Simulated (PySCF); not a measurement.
The multiplicity was assumed; other spin states weren't computed. The geometry has C3h symmetry (within 0.05 Å) and had no frequency check at the DFT level, so a distortion to lower symmetry isn't ruled out.

Delta-SCF ions had no search for a lower state. Excitations are Tamm–Dancoff values on a coarser integration grid. The basis has no diffuse functions, so Rydberg states are missing or too high.

B9N9 cluster started as three stacked hexagons (charge 0, multiplicity 1)

Calculation: PBE-D3(BJ)/def2-SVP // PBE0-D3(BJ)/def2-SVP (PySCF).

```yaml
HOMO: -7.19 eV
dipole_moment: 0.00 D
LUMO: -2.22 eV
HOMO–LUMO gap: 4.98 eV
S1 excitation (TDA): 5.05 eV
S1 oscillator strength: 0.000
T1 excitation (TDA): 4.84 eV
S1–T1 gap (TDA): 0.21 eV
vertical ionisation energy (Delta-SCF): 9.63 eV
total_energy: -715.5917 Ha
cost: roughly 17 core-minutes
```

```xyz
18

B      1.4157    -0.0136     1.1528
N      0.7894     1.2748     1.3296
B     -0.6945     1.2263     1.1609
N     -1.4969     0.0386     1.3319
B     -0.7131    -1.2212     1.1549
N      0.7167    -1.3234     1.3233
N      2.2950    -0.3432    -0.0062
B      0.5820     1.8736     0.0033
N     -0.8503     2.1592     0.0074
B     -1.9134    -0.4328     0.0034
N     -1.4447    -1.8160    -0.0011
B      1.3315    -1.4409    -0.0067
B      1.4103    -0.0079    -1.1595
N      0.7832     1.2814    -1.3269
B     -0.6999     1.2321    -1.1515
N     -1.5031     0.0452    -1.3247
B     -0.7185    -1.2154    -1.1576
N      0.7105    -1.3168    -1.3332
```
Charge 0, spin multiplicity 1.
